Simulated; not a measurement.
Reactions of C2H8BNO (`COBCN`).

Program: an electronic-structure code. Geometries: PBE0-D4/def2-TZVP. ΔE: electronic, gas phase. CBS: MP2 limit from def2 TZ/QZ plus the TZ coupled-cluster correction, frozen cores. This one scheme is used for every species. Double bonds are as drawn, so ΔE can hold a change between cis and trans. DFT in def2-TZVPP. B3LYP here is the variant with VWN-RPA as its local correlation; programs differ in this. Elements past krypton have def2 core potentials. For Ga, Ge, Te outer-core shells are correlated without core-valence functions, which leaves a few kJ/mol of doubt a bond. Scalar relativity is left out up to krypton. One conformer a species, not always the lowest.

```json
{"reaction": "`COBCN` + HCl → `NCBCl` + CH₃OH", "MP2/CBS(def2) (kJ/mol)": "40", "B3LYP-D4 (kJ/mol)": "47", "PBE-D4 (kJ/mol)": "39", "PBE0-D4 (kJ/mol)": "40", "CCSD(T)/CBS(def2) (kJ/mol)": "45"}
{"reaction": "`COBCN` + `[NH2][GeH2][Cl]` → `[CH3][GeH]([NH2])[Cl]` + `NCBO`", "MP2/CBS(def2) (kJ/mol)": "-122", "B3LYP-D4 (kJ/mol)": "-103", "PBE-D4 (kJ/mol)": "-110", "PBE0-D4 (kJ/mol)": "-110", "CCSD(T)/CBS(def2) (kJ/mol)": "-113"}
{"reaction": "`COBCN` + `[TeH][Al]1[CH2][O]1` → `NCB[TeH]` + `C[O][Al]1[CH2][O]1`", "MP2/CBS(def2) (kJ/mol)": "66", "B3LYP-D4 (kJ/mol)": "71", "PBE-D4 (kJ/mol)": "76", "PBE0-D4 (kJ/mol)": "77", "CCSD(T)/CBS(def2) (kJ/mol)": "69"}
{"reaction": "`COBCN` + `F/C=C/[SiH3]` → `NCB/C=C/F` + `CO[SiH3]`", "MP2/CBS(def2) (kJ/mol)": "30", "B3LYP-D4 (kJ/mol)": "31", "PBE-D4 (kJ/mol)": "36", "PBE0-D4 (kJ/mol)": "34", "CCSD(T)/CBS(def2) (kJ/mol)": "34"}
{"reaction": "`COBCN` + `N[SiH](O)Cl` → `NCBO` + `CO[SiH](N)Cl`", "MP2/CBS(def2) (kJ/mol)": "-11", "B3LYP-D4 (kJ/mol)": "-12", "PBE-D4 (kJ/mol)": "-14", "PBE0-D4 (kJ/mol)": "-13", "CCSD(T)/CBS(def2) (kJ/mol)": "-10"}
{"reaction": "`COBCN` + HCl → `COBCCl` + NH₃", "MP2/CBS(def2) (kJ/mol)": "-28", "B3LYP-D4 (kJ/mol)": "-25", "PBE-D4 (kJ/mol)": "-25", "PBE0-D4 (kJ/mol)": "-22", "CCSD(T)/CBS(def2) (kJ/mol)": "-25"}
{"reaction": "`COBCN` + `N=CO` → `N=COCN` + `BOC`", "MP2/CBS(def2) (kJ/mol)": "77", "B3LYP-D4 (kJ/mol)": "69", "PBE-D4 (kJ/mol)": "72", "PBE0-D4 (kJ/mol)": "75", "CCSD(T)/CBS(def2) (kJ/mol)": "75"}
{"reaction": "`COBCN` + `[CH3][GaH][NH2]` → `NBCN` + `C[O][GaH][CH3]`", "MP2/CBS(def2) (kJ/mol)": "1", "B3LYP-D4 (kJ/mol)": "-5", "PBE-D4 (kJ/mol)": "-7", "PBE0-D4 (kJ/mol)": "-4", "CCSD(T)/CBS(def2) (kJ/mol)": "2"}
{"reaction": "`COBCN` + H–F → `COBF` + CH₃NH₂", "MP2/CBS(def2) (kJ/mol)": "-145", "B3LYP-D4 (kJ/mol)": "-155", "PBE-D4 (kJ/mol)": "-146", "PBE0-D4 (kJ/mol)": "-147", "CCSD(T)/CBS(def2) (kJ/mol)": "-146"}
{"reaction": "`COBCN` + `N[SiH](F)Cl` → `COBCl` + `NC[SiH](N)F`", "MP2/CBS(def2) (kJ/mol)": "14", "B3LYP-D4 (kJ/mol)": "11", "PBE-D4 (kJ/mol)": "8", "PBE0-D4 (kJ/mol)": "12", "CCSD(T)/CBS(def2) (kJ/mol)": "14"}
```

Largest T1 diagnostic: 0.014, for `[TeH][Al]1[CH2][O]1`.

Wall-clock times of runs on species here (2 to 13 atoms): PBE-D4/def2-TZVPP single point (29 runs), 0.2 to 4.1 s each on 2 to 4 threads; PBE0-D4/def2-TZVPP single point (29 runs), 0.15 to 4.6 s each on 2 to 4 threads; B3LYP-D4/def2-TZVPP single point (29 runs), 0.25 to 6.5 s each on 2 to 4 threads; PBE0-D4/def2-TZVP relaxation (29 runs), 0.65 s to 1.7 min each on 2 to 4 threads; CCSD(T)/def2-TZVPP single point (29 runs), 0.25 s to 6.3 min each on 2 to 4 threads, plus one NVIDIA H100 GPU for one of the runs; PBE0-D4/def2-TZVP vibrational analysis (22 runs), 1.2 s to 3.4 min each on 2 to 4 threads. They ran on various AMD EPYC, Arm Neoverse and Intel Xeon processors (where recorded). Some hosts and some GPUs were shared with other jobs. The program was a development build.
